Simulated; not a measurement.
Species: Rn IV. Configuration: [Hg] 6p3. All-electron calculation, scalar-relativistic Kohn-Sham, SCAN, spin-polarised, spherical densities, finite nucleus; open shells are filled with parallel spins first (spin-orbit coupling, left out, can overturn this in heavy ions); meta-GGA in the generalised Kohn-Sham scheme; Fermi nuclear charge, rms radius 5.6915 fm. Program: a radial shooting solver on a logarithmic mesh with Libxc functionals.

Radial electron density D(r) = 4 pi r^2 rho(r):

r (bohr)  D(r) (e/bohr)   spin D(r)
0.001766          33.20   -0.000143
0.002412          48.22   -0.000148
0.003322          67.72  -0.0000372
0.004538          89.06    0.000401
0.0062            108.7     0.00167
0.008538          120.7     0.00495
0.01166           119.8      0.0119
0.01606           110.3      0.0253
0.02195           109.7      0.0435
0.02998           132.4      0.0565
0.04129           162.3      0.0422
0.0564            157.1     0.00166
0.07768           131.0     0.00560
0.1061            145.1      0.0858
0.145             151.6      0.0650
0.1996            101.2    0.000362
0.2727            99.31       0.173
0.3756            100.8      0.0556
0.5131            52.29       0.127
0.701             32.22       0.486
0.9654            23.58     -0.0715
1.319             11.15       0.619
1.816             5.152        1.96
2.481             2.080        1.43
3.39             0.3834       0.327
4.668           0.01976      0.0186
6.378         0.0002291    0.000224

D(r) has 4 maxima, at r = 0.00970, 0.0466, 0.130, 0.328 bohr, and minima at 0.0192, 0.0828, 0.232 bohr, inside which lie 1.86, 10.97, 30.09 electrons.

The calculation behind this took 0.4 s on one thread of Intel Xeon Platinum 8488C. The host was shared with other jobs.
